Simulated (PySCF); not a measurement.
**A survey of ¹⁵N NMR shifts**

All values are calculated (PySCF): shieldings: GIAO PBE0/pcSseg-1, geometry: GFN2-xTB. In vacuum, non-relativistic, averaged over atoms made equivalent by symmetry, fast rotation or ring inversion, a single conformation.

Shieldings were converted by a linear fit to measured shifts: ¹⁵N: δ = -148.07 − 0.921σ (rms 6.3 ppm, 71 shifts vs CH3NO2, solution or neat liquid). Occasional misses reach two or three times the rms, and more in compound classes unlike the fitted ones.

Give the ¹⁵N shifts of `C=C/C(C)=N/N=C\C`, `C=C/C=N/N=C\CC`, `FCCCc1ncon1`, `C=C(/C=C1/CC=N1)CF`, `CCCn1ccnc1`, `CC(=O)O/C=N/[SiH3]`, `Cc1n[nH]c(C)c1C`, `CC(=O)N[SiH2][SiH2]N`.

## Answers


```csv
compound,environment,δ (ppm)
[CH2:1]=[CH:2]/[C:3]([CH3:4])=[N:5]/[N:6]=[CH:7]\[CH3:8],N5: imine nitrogen,-31.0
[CH2:1]=[CH:2]/[C:3]([CH3:4])=[N:5]/[N:6]=[CH:7]\[CH3:8],N6: imine nitrogen,-33.6
[CH2:1]=[CH:2]/[CH:3]=[N:4]/[N:5]=[CH:6]\[CH2:7][CH3:8],N4: imine nitrogen,-28.9
[CH2:1]=[CH:2]/[CH:3]=[N:4]/[N:5]=[CH:6]\[CH2:7][CH3:8],N5: imine nitrogen,-37.3
[F:1][CH2:2][CH2:3][CH2:4][c:5]1[n:6][cH:7][o:8][n:9]1,N9: pyridine-type nitrogen of an azole,-36.6
[F:1][CH2:2][CH2:3][CH2:4][c:5]1[n:6][cH:7][o:8][n:9]1,N6: pyridine-type nitrogen of an azole,-132.5
C=C(/C=C1/CC=N1)CF,imine nitrogen,13.8
[CH3:1][CH2:2][CH2:3][n:4]1[cH:5][cH:6][n:7][cH:8]1,N7: pyridine-type nitrogen of an azole,-114.2
[CH3:1][CH2:2][CH2:3][n:4]1[cH:5][cH:6][n:7][cH:8]1,N4: pyrrole-type ring nitrogen,-213.7
CC(=O)O/C=N/[SiH3],imine nitrogen,-126.6
[CH3:1][c:2]1[n:3][nH:4][c:5]([CH3:6])[c:7]1[CH3:8],N3: pyridine-type nitrogen of an azole,-90.5
[CH3:1][c:2]1[n:3][nH:4][c:5]([CH3:6])[c:7]1[CH3:8],N4: pyrrole-type ring nitrogen,-194.9
[CH3:1][C:2](=[O:3])[NH:4][SiH2:5][SiH2:6][NH2:7],N4: amide-type nitrogen,-284.9
[CH3:1][C:2](=[O:3])[NH:4][SiH2:5][SiH2:6][NH2:7],"N7: nitrogen bonded to Si, 2 H",-398.1
```

Run times: 8 timed runs behind this (PBE0/pcSseg-1 NMR shielding; inputs of 14 to 18 atoms) took 27 to 95 s of wall time each (median 65 s), on one thread of various AMD EPYC, Arm Neoverse and Intel Xeon processors (where recorded). Some hosts were shared with other jobs, which can slow a run.
